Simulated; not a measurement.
Input:

Input:
```yaml
crystal:
  periodic: [false, false, false]
  atoms:
    - {symbol: Cu, position_ang: [-0.00000000, -0.00000000, -1.58419516]}
    - {symbol: I, position_ang: [0.00000000, 0.00000000, 0.86682377]}
basis:
  gaussian:
    orbitals: def2-TZVPD
hamiltonian:
  xc: {name: LC-wPBE}
total_charge: 1
magnetization: {spin_polarized: true, initial_magnetization: 1}
output: {forces: true}
```

**Question.** Which total energy does the run end on?

**Answer.** -1937.77007 Eh (LC-wPBE/def2-TZVPD). The basis has 107 functions.
